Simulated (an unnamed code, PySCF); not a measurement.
Species: RbCl (charge 0, singlet). 
Structure (B3LYP-D3(BJ)/def2-TZVP (unnamed code) minimum search):
SMILES: [Rb][Cl]
```xyz
2

Rb     0.0000     0.0000    -0.9024
Cl     0.0000     0.0000     1.9640
```

Property: vertical triplet-singlet gap (E(triplet) - E(singlet); each state is the SCF solution reached for its spin), in kcal/mol. Conventions: valence correlation only, UHF/UKS for unpaired electrons, spin-orbit terms neglected. Frozen are the shells of the preceding noble gas and the d and f shells that filled before the atom's block. The outer core of K, Ca and their heavier congeners is not correlated, a term that matters for these elements. Past Kr the def2 sets carry scalar-relativistic core potentials. CBS marks a two-point X^-3 extrapolation of the correlation energy; Hartree-Fock from the larger set. The bracket is a focal-point correction in the basis named.

```tsv
level	program	vertical triplet-singlet gap (kcal/mol)
HF/def2-SVPD	unnamed code	(withheld)
HF/def2-TZVPPD	unnamed code	(withheld)
r2SCAN/def2-TZVPD	unnamed code	108.3
B3LYP/def2-TZVPD	unnamed code	104.6
PBE0/def2-TZVPD	unnamed code	105.1
BHLYP/def2-TZVPD	unnamed code	103.1
M06-2X/def2-TZVPD	PySCF	(withheld)
CAM-B3LYP/def2-TZVPD	unnamed code	(withheld)
wB97M-V/def2-TZVPD	unnamed code	110.1
wB97X-V/def2-TZVPD	unnamed code	(withheld)
MP2/CBS(def2-TZVPPD,def2-QZVPPD)	unnamed code	116.5
RI-MP2/CBS(def2-TZVPPD,def2-QZVPPD)	unnamed code	116.5
SCS-MP2/def2-SVPD	unnamed code	108.8
CCSD/def2-SVPD	unnamed code	106.6
CCSD/def2-QZVPPD	unnamed code	109.8
CCSD/CBS(def2-TZVPPD,def2-QZVPPD)	unnamed code	111.8
CCSD(T)/def2-QZVPPD	unnamed code	111.7
RI-MP2/CBS(def2-TZVPPD,def2-QZVPPD)+[CCSD(T)-MP2]/def2-SVPD	unnamed code	113.5
RI-MP2/CBS(def2-TZVPPD,def2-QZVPPD)+[CCSD(T)-MP2]/def2-TZVPPD	unnamed code	113.2
RI-MP2/CBS(def2-TZVPPD,def2-QZVPPD)+[CCSD(T)-MP2]/def2-QZVPPD	unnamed code	113.5
```

Q: Some entries are withheld; supply them.

A: 
- HF/def2-SVPD, vertical triplet-singlet gap (kcal/mol): 89.1
- HF/def2-TZVPPD, vertical triplet-singlet gap (kcal/mol): 86.2
- M06-2X/def2-TZVPD, vertical triplet-singlet gap (kcal/mol): 108.2
- CAM-B3LYP/def2-TZVPD, vertical triplet-singlet gap (kcal/mol): 105.9
- wB97X-V/def2-TZVPD, vertical triplet-singlet gap (kcal/mol): 110.3
